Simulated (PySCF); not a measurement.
## Substituent chemical shifts

Parent skeleton `[GeH3:1][CH2:2][GeH3:3]`; one hydrogen on atom 1 is replaced by X. Hydrogens on one atom are averaged.

[PySCF 2.14.0 with density-fitted response routines: NMR shieldings at PBE0/pcSseg-1/GIAO; geometry: PBE0-D3(BJ)/def2-SVP; no relativistic terms; averaged over atoms made equivalent by symmetry, fast rotation or ring inversion; one computed conformer; in vacuum]

Shifts are taken against calculated references (same method and geometry level): ⁷³Ge (σref 1330.28) vs GeMe4; TMS for ¹³C (σref 184.41), ¹H (σref 31.27).

Parent (X = H): Ge1 -210.0, C2 -13.9, Ge3 -210.0, H(Ge1) 3.95, H(C2) -0.04, H(Ge3) 3.95 ppm. Effects are Δδ = δ(X) − δ(H), positive for deshielding.

Known members:
```json
{"X": "CH2SiH3", "Ge1": "+97.2", "C2": "+1.5", "Ge3": "-12.1", "H(Ge1)": "+0.33", "H(C2)": "+0.06", "H(Ge3)": "-0.05"}
```

Four more derivatives gave (Δδ, ppm):
```tsv
compound	Ge1	C2	Ge3	H(Ge1)	H(C2)	H(Ge3)
1	+40.8	-1.6	-4.0	+0.75	+0.30	-0.06
2	+153.8	+3.7	-12.0	+0.75	+0.25	+0.00
3	+37.3	+4.2	-6.2	+0.51	+0.01	+0.05
4	-28.8	-0.5	+0.6	-0.14	+0.03	-0.07
```

Their substituents are B(OH)2, COCF3, NHCH3, propynyl. Which is which?

Results:

1: X = COCF3 (O=[C]([GeH2][CH2][GeH3])C(F)(F)F); 2: X = NHCH3 (C[NH][GeH2][CH2][GeH3]); 3: X = propynyl (CC#[C][GeH2][CH2][GeH3]); 4: X = B(OH)2 (O[B](O)[GeH2][CH2][GeH3]).

Timing: 6 timed runs behind this (PBE0/pcSseg-1 NMR shielding; inputs of 11 to 17 atoms) took 21 to 74 s of wall time each (median 36 s), on one thread of Arm Neoverse N1 or Arm Neoverse V1 (where recorded). Some hosts were shared with other jobs, which can slow a run.
